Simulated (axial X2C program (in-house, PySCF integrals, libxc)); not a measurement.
# Ds⁺: configurations by level of theory

Calculated with an in-house all-electron X2C program for linear molecules (integrals from PySCF), basis dyall-cv3z (cores contracted in-house), spin-free (one-electron X2C) and two-component (2c, atomic mean-field Coulomb and Gaunt terms). Energies in eV from the lowest row of each column (rows without correlated energies are left out; n/a marks j-coupled starts, which PBE0 does not hold); electrons by l are Mulliken totals of the Hartree–Fock solution, and PBE0 can relax to another configuration under the same block occupation. Coupled cluster uses truncated natural virtuals with an MP2 remainder. Frozen shells in the correlated columns: 6 s, 5 p, 3 d, 2 f.

Spin-free determinants:

```csv
electrons by l,"M_S, M_L",HF,MP2,CCSD(T),PBE0
s14 p30 d37 f28,"3/2, 2",0.00,0.00,0.00,0.00
s14 p30 d37 f28,"3/2, 3",0.05,0.02,0.03,0.15
s14 p30 d37 f28,"3/2, 0",0.20,0.17,0.13,0.04
s14 p30 d37 f28,"3/2, 1",0.60,0.42,0.33,0.29
```

Two-component determinants:

| electrons by l | 2M_J | HF | MP2 | CCSD(T) | PBE0 |
| --- | --- | --- | --- | --- | --- |
| s14 p30 d37 f28 | 7 | 0.03 | 0.04 | 0.00 | 0.00 |
| s14 p30 d37 f28 | 9 | 0.00 | 0.00 | 0.01 | 0.00 |
| s14 p30 d37 f28 | 3 | 0.35 | 0.28 | 0.13 | 0.17 |

Single determinants need not be terms or J levels, so several rows can belong to one term; PBE0 has no current term and treats spin collinearly, and Hartree–Fock breaks spherical symmetry, which spreads rows that should be degenerate. The search is wide but not exhaustive and can miss a configuration; gaps between s and d configurations can be off by some tenths of an eV with this basis and core.

The run took 4.6 min on 1 thread of Intel(R) Xeon(R) 6975P-C (Granite Rapids), with other jobs on the host.
